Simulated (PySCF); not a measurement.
PySCF input for GeO, SMILES [O]=[Ge] (connectivity only; charge and spin as stated), neutral, multiplicity 1, CAM-B3LYP/def2-TZVPD. Geometry optimised at r2SCAN-D4/def2-TZVPD.

```python
import numpy as np
from pyscf import gto, scf, dft, lo
from pyscf.data import radii
from pyscf.prop.polarizability import rks as pol

mol = gto.M(
    atom='''
    Ge    0.00000000    0.00000000   -0.32578173
    O     0.00000000    0.00000000    1.30312690
    ''',
    basis='def2-TZVPD',
    charge=0,
    spin=0,
    symmetry=True,
    max_memory=2000,
    verbose=4,
)
mf = dft.RKS(mol, xc='cam-b3lyp').density_fit(auxbasis='def2-universal-jkfit')
mf.grids.level = 3
mf.conv_tol = 1e-10
mf.max_cycle = 100
mf.kernel()
mf.analyze()

# [left out here: the lines that compute and print the populations, bond orders and multipoles]
```

Program output:

```
PySCF version 2.14.0

[INPUT] verbose = 4
[INPUT] num. atoms = 2
[INPUT] num. electrons = 40
[INPUT] charge = 0
[INPUT] spin (= nelec alpha-beta = 2S) = 0
[INPUT] symmetry True subgroup None
[INPUT] Mole.unit = angstrom
[INPUT] Symbol           X                Y                Z      unit          X                Y                Z       unit  Magmom
[INPUT]  1 Ge     0.000000000000   0.000000000000  -0.325781730000 AA    0.000000000000   0.000000000000  -0.615638246087 Bohr   0.0
[INPUT]  2 O      0.000000000000   0.000000000000   1.303126900000 AA    0.000000000000   0.000000000000   2.462552946553 Bohr   0.0

nuclear repulsion = 83.1657242773157
point group symmetry = Coov
symmetry origin: [ 0.00000000e+00  0.00000000e+00 -7.55890444e-09]
symmetry axis x: [1. 0. 0.]
symmetry axis y: [0. 1. 0.]
symmetry axis z: [0. 0. 1.]
num. orbitals of irrep A1 = 32
num. orbitals of irrep E1x = 19
num. orbitals of irrep E1y = 19
num. orbitals of irrep E2x = 10
num. orbitals of irrep E2y = 10
num. orbitals of irrep E3x = 2
num. orbitals of irrep E3y = 2
number of shells = 32
number of NR pGTOs = 161
number of NR cGTOs = 94
basis = def2-TZVPD
ecp = {}


[settings echo left out]
init E= -2151.65101466557
HOMO (A1) = -0.341136521827941  LUMO (E1y) = -0.0729911575678379  gap/eV = 7.29661
cycle= 1 E= -2152.06213825008  delta_E= -0.411  |g|= 1.27  |ddm|= 1.29
HOMO (A1) = -0.127320390263137  LUMO (E1y) = 0.0154209006354389  gap/eV = 3.88419
cycle= 2 E= -2149.31410364649  delta_E= 2.75  |g|= 3.37  |ddm|= 2.48
HOMO (A1) = -0.375742533111072  LUMO (E1y) = -0.0587832001014243  gap/eV = 8.62490
cycle= 3 E= -2152.33214714403  delta_E= -3.02  |g|= 0.377  |ddm|=  2.1
HOMO (A1) = -0.348791857557195  LUMO (E1y) = -0.0435496706211449  gap/eV = 8.30606
cycle= 4 E= -2152.35739787585  delta_E= -0.0253  |g|= 0.218  |ddm|=  0.3
HOMO (A1) = -0.364813713210111  LUMO (E1y) = -0.0444368592268694  gap/eV = 8.71790
cycle= 5 E= -2152.36217229524  delta_E= -0.00477  |g|= 0.0291  |ddm|= 0.0839
HOMO (A1) = -0.365070110412553  LUMO (E1y) = -0.0416786971941843  gap/eV = 8.79993
cycle= 6 E= -2152.36232695242  delta_E= -0.000155  |g|= 0.0126  |ddm|= 0.0194
HOMO (A1) = -0.365791408226151  LUMO (E1y) = -0.0416163410036239  gap/eV = 8.82125
cycle= 7 E= -2152.362357798  delta_E= -3.08e-05  |g|= 0.00315  |ddm|= 0.0073
HOMO (A1) = -0.366017878351229  LUMO (E1y) = -0.0416948020621799  gap/eV = 8.82528
cycle= 8 E= -2152.36235970062  delta_E= -1.9e-06  |g|= 0.000644  |ddm|= 0.00161
HOMO (A1) = -0.36603617580154  LUMO (E1y) = -0.0416810482829559  gap/eV = 8.82615
cycle= 9 E= -2152.36235978347  delta_E= -8.28e-08  |g|= 2.85e-05  |ddm|= 0.000422
HOMO (A1) = -0.366039715999349  LUMO (E1y) = -0.041682342836932  gap/eV = 8.82621
cycle= 10 E= -2152.36235978361  delta_E= -1.44e-10  |g|= 1.68e-06  |ddm|= 2.66e-05
HOMO (A1) = -0.36603953192715  LUMO (E1y) = -0.0416821874951419  gap/eV = 8.82621
cycle= 11 E= -2152.36235978361  delta_E=    0  |g|= 7.74e-07  |ddm|= 2.6e-06
HOMO (A1) = -0.366039595456265  LUMO (E1y) = -0.0416822000052557  gap/eV = 8.82621
Extra cycle  E= -2152.36235978361  delta_E= 2.73e-12  |g|= 7.79e-07  |ddm|= 6.29e-07
converged SCF energy = -2152.36235978361
**** SCF Summaries ****
Total Energy =                       -2152.362359783609008
Nuclear Repulsion Energy =              83.165724277315661
One-electron Energy =                -3163.791454035333572
Two-electron Energy =                  928.263369974408761
Two-electron Coulomb Energy =         1015.945780973687761
DFT Exchange-Correlation Energy =      -87.682410999279043
HOMO-LUMO gap [eV] =                     8.826214296059193
Wave-function symmetry id = 0
occupancy for each irrep:     A1  E1x  E1y  E2x  E2y  E3x  E3y
                              10    4    4    1    1    0    0
**** MO energy ****
MO #1 (A1 #1), energy= -398.837882398862 occ= 2
MO #2 (A1 #2), energy= -49.8741514917948 occ= 2
MO #3 (E1x #1), energy= -44.3979693043317 occ= 2
MO #4 (E1y #1), energy= -44.3979693043317 occ= 2
MO #5 (A1 #3), energy= -44.3936767988135 occ= 2
MO #6 (A1 #4), energy= -19.1874825951961 occ= 2
MO #7 (A1 #5), energy= -6.31922499204221 occ= 2
MO #8 (E1x #2), energy= -4.49534590185967 occ= 2
MO #9 (E1y #2), energy= -4.49534590185967 occ= 2
MO #10 (A1 #6), energy= -4.48419085944707 occ= 2
MO #11 (A1 #7), energy= -1.32011614853525 occ= 2
MO #12 (E2x #1), energy= -1.31928306798761 occ= 2
MO #13 (E2y #1), energy= -1.31928306798761 occ= 2
MO #14 (E1x #3), energy= -1.31091072836766 occ= 2
MO #15 (E1y #3), energy= -1.31091072836766 occ= 2
MO #16 (A1 #8), energy= -0.990549846695387 occ= 2
MO #17 (A1 #9), energy= -0.530730532289802 occ= 2
MO #18 (E1x #4), energy= -0.379957243196323 occ= 2
MO #19 (E1y #4), energy= -0.379957243196323 occ= 2
MO #20 (A1 #10), energy= -0.366039595456265 occ= 2
MO #21 (E1x #5), energy= -0.0416822000052557 occ= 0
MO #22 (E1y #5), energy= -0.0416822000052557 occ= 0
MO #23 (A1 #11), energy= 0.044986860439342 occ= 0
MO #24 (A1 #12), energy= 0.0514591331516888 occ= 0
MO #25 (E2x #2), energy= 0.113053496748048 occ= 0
MO #26 (E2y #2), energy= 0.113053496748048 occ= 0
MO #27 (E1x #6), energy= 0.116788057263522 occ= 0
MO #28 (E1y #6), energy= 0.116788057263522 occ= 0
MO #29 (A1 #13), energy= 0.118301218074834 occ= 0
MO #30 (E1x #7), energy= 0.143563473717085 occ= 0
MO #31 (E1y #7), energy= 0.143563473717085 occ= 0
MO #32 (A1 #14), energy= 0.199929180601998 occ= 0
MO #33 (A1 #15), energy= 0.266804110605122 occ= 0
MO #34 (E2x #3), energy= 0.355261985948599 occ= 0
MO #35 (E2y #3), energy= 0.355261985948599 occ= 0
MO #36 (E1x #8), energy= 0.376145333866615 occ= 0
MO #37 (E1y #8), energy= 0.376145333866615 occ= 0
MO #38 (A1 #16), energy= 0.388077469044482 occ= 0
MO #39 (E1x #9), energy= 0.44819921151359 occ= 0
MO #40 (E1y #9), energy= 0.44819921151359 occ= 0
MO #41 (E2x #4), energy= 0.469937163632985 occ= 0
MO #42 (E2y #4), energy= 0.469937163632985 occ= 0
MO #43 (A1 #17), energy= 0.470437747238194 occ= 0
MO #44 (E1x #10), energy= 0.572020631392429 occ= 0
MO #45 (E1y #10), energy= 0.572020631392429 occ= 0
MO #46 (A1 #18), energy= 0.615014017406487 occ= 0
MO #47 (A1 #19), energy= 0.692815839708253 occ= 0
MO #48 (E1x #11), energy= 0.797246842345113 occ= 0
MO #49 (E1y #11), energy= 0.797246842345113 occ= 0
MO #50 (A1 #20), energy= 0.853307581950844 occ= 0
MO #51 (E2x #5), energy= 1.05542172320592 occ= 0
MO #52 (E2y #5), energy= 1.05542172320592 occ= 0
MO #53 (E1x #12), energy= 1.06599997917009 occ= 0
MO #54 (E1y #12), energy= 1.06599997917009 occ= 0
MO #55 (A1 #21), energy= 1.07163622942201 occ= 0
MO #56 (E3x #1), energy= 1.07747272943191 occ= 0
MO #57 (E3y #1), energy= 1.07747272943191 occ= 0
MO #58 (E2x #6), energy= 1.16551184401385 occ= 0
MO #59 (E2y #6), energy= 1.16551184401385 occ= 0
MO #60 (A1 #22), energy= 1.19218858244348 occ= 0
MO #61 (E1x #13), energy= 1.32437906558554 occ= 0
MO #62 (E1y #13), energy= 1.32437906558554 occ= 0
MO #63 (A1 #23), energy= 1.5833161242257 occ= 0
MO #64 (E2x #7), energy= 1.83097898141672 occ= 0
MO #65 (E2y #7), energy= 1.83097898141672 occ= 0
MO #66 (E1x #14), energy= 2.12944257834213 occ= 0
MO #67 (E1y #14), energy= 2.12944257834213 occ= 0
MO #68 (A1 #24), energy= 2.23792155727622 occ= 0
MO #69 (E2x #8), energy= 2.74928312131592 occ= 0
MO #70 (E2y #8), energy= 2.74928312131592 occ= 0
MO #71 (E1x #15), energy= 2.76743868704965 occ= 0
MO #72 (E1y #15), energy= 2.76743868704965 occ= 0
MO #73 (A1 #25), energy= 2.77221529276053 occ= 0
MO #74 (E1x #16), energy= 2.8690977477044 occ= 0
MO #75 (E1y #16), energy= 2.8690977477044 occ= 0
MO #76 (A1 #26), energy= 3.08768520178881 occ= 0
MO #77 (A1 #27), energy= 3.72632696668213 occ= 0
MO #78 (E1x #17), energy= 3.86754076849109 occ= 0
MO #79 (E1y #17), energy= 3.86754076849109 occ= 0
MO #80 (A1 #28), energy= 4.27707955005839 occ= 0
MO #81 (E3x #2), energy= 5.23412892896959 occ= 0
MO #82 (E3y #2), energy= 5.23412892896959 occ= 0
MO #83 (E2x #9), energy= 5.27971315779668 occ= 0
MO #84 (E2y #9), energy= 5.27971315779668 occ= 0
MO #85 (E1x #18), energy= 5.43103520917879 occ= 0
MO #86 (E1y #18), energy= 5.43103520917879 occ= 0
MO #87 (A1 #29), energy= 5.5356524248676 occ= 0
MO #88 (A1 #30), energy= 5.85199301576231 occ= 0
MO #89 (E2x #10), energy= 6.47161483794306 occ= 0
MO #90 (E2y #10), energy= 6.47161483794306 occ= 0
MO #91 (E1x #19), energy= 6.67590926154405 occ= 0
MO #92 (E1y #19), energy= 6.67590926154405 occ= 0
MO #93 (A1 #31), energy= 7.05978160952274 occ= 0
MO #94 (A1 #32), energy= 43.574445640314 occ= 0
 ** Mulliken pop on meta-lowdin orthogonal AOs  **
 ** Mulliken pop  **
pop of  0 Ge 1s           1.99998
pop of  0 Ge 2s           1.99969
pop of  0 Ge 3s           1.99892
pop of  0 Ge 4s           1.79240
pop of  0 Ge 5s           0.01644
pop of  0 Ge 6s           0.00088
pop of  0 Ge 7s           0.00039
pop of  0 Ge 2px          1.99995
pop of  0 Ge 2py          1.99995
pop of  0 Ge 2pz          1.99995
pop of  0 Ge 3px          1.99976
pop of  0 Ge 3py          1.99976
pop of  0 Ge 3pz          1.99981
pop of  0 Ge 4px          0.39271
pop of  0 Ge 4py          0.39271
pop of  0 Ge 4pz          0.69971
pop of  0 Ge 5px          0.00220
pop of  0 Ge 5py          0.00220
pop of  0 Ge 5pz          0.01035
pop of  0 Ge 6px          0.00009
pop of  0 Ge 6py          0.00009
pop of  0 Ge 6pz          0.00013
pop of  0 Ge 3dxy         1.99962
pop of  0 Ge 3dyz         1.99945
pop of  0 Ge 3dz^2        1.99821
pop of  0 Ge 3dxz         1.99945
pop of  0 Ge 3dx2-y2      1.99962
pop of  0 Ge 4dxy         0.00027
pop of  0 Ge 4dyz         0.00605
pop of  0 Ge 4dz^2        0.00242
pop of  0 Ge 4dxz         0.00605
pop of  0 Ge 4dx2-y2      0.00027
pop of  0 Ge 5dxy         0.00007
pop of  0 Ge 5dyz         0.00344
pop of  0 Ge 5dz^2        0.00047
pop of  0 Ge 5dxz         0.00344
pop of  0 Ge 5dx2-y2      0.00007
pop of  0 Ge 6dxy         0.00002
pop of  0 Ge 6dyz         0.00004
pop of  0 Ge 6dz^2        0.00010
pop of  0 Ge 6dxz         0.00004
pop of  0 Ge 6dx2-y2      0.00002
pop of  0 Ge 7dxy         0.00001
pop of  0 Ge 7dyz         0.00005
pop of  0 Ge 7dz^2        0.00010
pop of  0 Ge 7dxz         0.00005
pop of  0 Ge 7dx2-y2      0.00001
pop of  0 Ge 4f-3         0.00000
pop of  0 Ge 4f-2         0.00000
pop of  0 Ge 4f-1         0.00091
pop of  0 Ge 4f+0         0.00031
pop of  0 Ge 4f+1         0.00091
pop of  0 Ge 4f+2         0.00000
pop of  0 Ge 4f+3         0.00000
pop of  1 O 1s            1.99995
pop of  1 O 2s            1.78513
pop of  1 O 3s            0.00721
pop of  1 O 4s            0.00364
pop of  1 O 5s            0.00205
pop of  1 O 6s            0.00050
pop of  1 O 2px           1.58893
pop of  1 O 2py           1.58893
pop of  1 O 2pz           1.66706
pop of  1 O 3px           0.00134
pop of  1 O 3py           0.00134
pop of  1 O 3pz           0.00176
pop of  1 O 4px           0.00034
pop of  1 O 4py           0.00034
pop of  1 O 4pz           0.00123
pop of  1 O 5px           0.00086
pop of  1 O 5py           0.00086
pop of  1 O 5pz           0.00099
pop of  1 O 3dxy          0.00001
pop of  1 O 3dyz          0.00329
pop of  1 O 3dz^2         0.00777
pop of  1 O 3dxz          0.00329
pop of  1 O 3dx2-y2       0.00001
pop of  1 O 4dxy          0.00000
pop of  1 O 4dyz          0.00041
pop of  1 O 4dz^2         0.00202
pop of  1 O 4dxz          0.00041
pop of  1 O 4dx2-y2       0.00000
pop of  1 O 5dxy          0.00000
pop of  1 O 5dyz          0.00006
pop of  1 O 5dz^2         0.00008
pop of  1 O 5dxz          0.00006
pop of  1 O 5dx2-y2       0.00000
pop of  1 O 4f-3          0.00000
pop of  1 O 4f-2          0.00000
pop of  1 O 4f-1          0.00010
pop of  1 O 4f+0          0.00034
pop of  1 O 4f+1          0.00010
pop of  1 O 4f+2          0.00000
pop of  1 O 4f+3          0.00000
 [note: PySCF takes these on meta-Lowdin orbitals]
 ** Mulliken atomic charges  **
charge of    0Ge =      0.67043
charge of    1O =     -0.67043
Dipole moment(X, Y, Z, Debye):  0.00000,  0.00000, -3.64901
Mulliken charges [ 0.4724 -0.4724] spin [0. 0.]
lowdin charges [ 0.7658 -0.7658] spin [0. 0.]
meta_lowdin charges [ 0.6704 -0.6704] spin [0. 0.]
IAO charges [ 0.6994 -0.6994] spin [0. 0.]
bond order Ge1-O2: Mayer 2.062, Wiberg (Lowdin) 3.172
dipole / D [ 0.     0.    -3.649] traceless quadrupole (Buckingham) / D A [[ 3.3357  0.      0.    ]
 [ 0.      3.3357  0.    ]
 [ 0.      0.     -6.6715]]
ESP charges [ 0.4954 -0.4954]
Isotropic polarizability 31.2600652292
Polarizability anisotropy 10.6395839897
```

The run converged.
